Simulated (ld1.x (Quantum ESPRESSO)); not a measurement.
# tantalum PAW: all-electron and pseudo phase curves

tantalum, PAW, made with ld1.x (Quantum ESPRESSO) 7.5 (PBE, scalar-relativistic). Core [Kr] 4d10 4f14, reference 5s2 5p6 5d3 6s1 6p0 (charge +1). Waves: 5s (bound): rcut 1.85, rcutus 2.20 bohr; 6s (bound): rcut 1.85, rcutus 2.20 bohr; 5p (bound): rcut 1.85, rcutus 2.50 bohr; 6p (bound, empty): rcut 1.85, rcutus 2.50 bohr; 5d (bound): rcut 1.70, rcutus 2.35 bohr; 5d channel at 0.05 Ry: rcut 1.70, rcutus 2.35 bohr; 5f channel at 0.35 Ry: rcut 1.65, rcutus 2.15 bohr. Local part: all-electron potential smoothed inside 1.60 bohr (lloc = -1). Core correction: Bessel-smoothed model core inside 1.15 bohr. Augmentation charge: BESSEL, radius 1.45 bohr.

The phase is arctan(r·u′/u) with u = r·R(r), unwrapped; energies in Ry, scanned from -8 to 5 Ry. A pole is an energy at which the radial function vanishes at the test radius. The pseudo phase is shifted by a multiple of π to meet the all-electron one at the reference energy, and phase errors are pseudo minus all-electron; the curves can meet again beyond the range given. Levels narrower than the energy grid can be missing from the lists of poles. n/a: not evaluated, since a narrow level or a reset projector energy made the automatic matching unsafe.

Problem. For each channel, where are the poles, and over which energies does the pseudopotential scatter like the atom?

Solution.

```tsv
channel	radius (bohr)	reference energy (Ry)	poles, all-electron	poles, pseudo	unbroken range about the reference energy with phases within 0.05 rad	phase error 1 Ry above the reference energy (rad)
s	2.69	-0.85	-5.87, 1.66	-5.87, 1.66	the whole range	+0.000
p	2.69	-0.49	-3.33, 3.29	-3.28, 2.46	-2.7 to 0.1	-0.120
d	2.69	-0.77	-0.14	-0.14	the whole range	-0.000
f	2.69	0.35	3.24	3.02	n/a	n/a
```

The ghost test of this file was not conclusive. Its overlap operator is not positive definite in a basis up to 400 Ry (lowest eigenvalue p -0.44), so the file is unfit for use: the generalised eigenproblem breaks down once the basis is large enough, and its test numbers describe a broken file.

Phases in the f channel:

```json
{"E (Ry)": "-8.00", "all-electron": "1.442", "pseudo": "-1.700"}
{"E (Ry)": "-7.76", "all-electron": "1.440", "pseudo": "-1.702"}
{"E (Ry)": "-7.52", "all-electron": "1.438", "pseudo": "-1.704"}
{"E (Ry)": "-7.28", "all-electron": "1.436", "pseudo": "-1.706"}
{"E (Ry)": "-7.04", "all-electron": "1.434", "pseudo": "-1.708"}
{"E (Ry)": "-6.80", "all-electron": "1.431", "pseudo": "-1.710"}
{"E (Ry)": "-6.56", "all-electron": "1.429", "pseudo": "-1.712"}
{"E (Ry)": "-6.32", "all-electron": "1.427", "pseudo": "-1.715"}
{"E (Ry)": "-6.08", "all-electron": "1.424", "pseudo": "-1.718"}
{"E (Ry)": "-5.84", "all-electron": "1.421", "pseudo": "-1.720"}
{"E (Ry)": "-5.60", "all-electron": "1.418", "pseudo": "-1.723"}
{"E (Ry)": "-5.36", "all-electron": "1.415", "pseudo": "-1.726"}
{"E (Ry)": "-5.12", "all-electron": "1.411", "pseudo": "-1.730"}
{"E (Ry)": "-4.88", "all-electron": "1.408", "pseudo": "-1.733"}
{"E (Ry)": "-4.64", "all-electron": "1.404", "pseudo": "-1.737"}
{"E (Ry)": "-4.40", "all-electron": "1.400", "pseudo": "-1.741"}
{"E (Ry)": "-4.16", "all-electron": "1.395", "pseudo": "-1.746"}
{"E (Ry)": "-3.92", "all-electron": "1.390", "pseudo": "-1.750"}
{"E (Ry)": "-3.68", "all-electron": "1.385", "pseudo": "-1.755"}
{"E (Ry)": "-3.44", "all-electron": "1.379", "pseudo": "-1.761"}
{"E (Ry)": "-3.20", "all-electron": "1.372", "pseudo": "-1.767"}
{"E (Ry)": "-2.96", "all-electron": "1.364", "pseudo": "-1.774"}
{"E (Ry)": "-2.72", "all-electron": "1.354", "pseudo": "-1.781"}
{"E (Ry)": "-2.48", "all-electron": "1.334", "pseudo": "-1.790"}
{"E (Ry)": "-2.24", "all-electron": "-1.776", "pseudo": "-1.799"}
{"E (Ry)": "-2.00", "all-electron": "-1.802", "pseudo": "-1.809"}
{"E (Ry)": "-1.76", "all-electron": "-1.817", "pseudo": "-1.821"}
{"E (Ry)": "-1.52", "all-electron": "-1.832", "pseudo": "-1.835"}
{"E (Ry)": "-1.28", "all-electron": "-1.849", "pseudo": "-1.852"}
{"E (Ry)": "-1.04", "all-electron": "-1.869", "pseudo": "-1.871"}
{"E (Ry)": "-0.80", "all-electron": "-1.893", "pseudo": "-1.895"}
{"E (Ry)": "-0.56", "all-electron": "-1.923", "pseudo": "-1.925"}
{"E (Ry)": "-0.32", "all-electron": "-1.962", "pseudo": "-1.963"}
{"E (Ry)": "-0.08", "all-electron": "-2.013", "pseudo": "-2.014"}
{"E (Ry)": "0.16", "all-electron": "-2.085", "pseudo": "-2.085"}
{"E (Ry)": "0.40", "all-electron": "-2.192", "pseudo": "-2.192"}
{"E (Ry)": "0.64", "all-electron": "-2.366", "pseudo": "-2.367"}
{"E (Ry)": "0.88", "all-electron": "-2.671", "pseudo": "-2.677"}
{"E (Ry)": "1.12", "all-electron": "-3.175", "pseudo": "-3.196"}
{"E (Ry)": "1.36", "all-electron": "-3.733", "pseudo": "-3.766"}
{"E (Ry)": "1.60", "all-electron": "-4.108", "pseudo": "-4.140"}
{"E (Ry)": "1.84", "all-electron": "-4.322", "pseudo": "-4.351"}
{"E (Ry)": "2.08", "all-electron": "-4.452", "pseudo": "-4.478"}
{"E (Ry)": "2.32", "all-electron": "-4.537", "pseudo": "-4.563"}
{"E (Ry)": "2.56", "all-electron": "-4.598", "pseudo": "-4.625"}
{"E (Ry)": "2.80", "all-electron": "-4.646", "pseudo": "-4.674"}
{"E (Ry)": "3.04", "all-electron": "-4.684", "pseudo": "-4.716"}
{"E (Ry)": "3.28", "all-electron": "-4.717", "pseudo": "-4.753"}
{"E (Ry)": "3.52", "all-electron": "-4.747", "pseudo": "-4.790"}
{"E (Ry)": "3.76", "all-electron": "-4.776", "pseudo": "-4.827"}
{"E (Ry)": "4.00", "all-electron": "-4.804", "pseudo": "-4.869"}
{"E (Ry)": "4.24", "all-electron": "-4.834", "pseudo": "-4.920"}
{"E (Ry)": "4.48", "all-electron": "-4.868", "pseudo": "-4.988"}
{"E (Ry)": "4.72", "all-electron": "-4.907", "pseudo": "-5.087"}
{"E (Ry)": "4.96", "all-electron": "-4.957", "pseudo": "-5.256"}
```

Run time: the calculation behind this needed 2.2 s of wall time on one thread (processor not recorded).
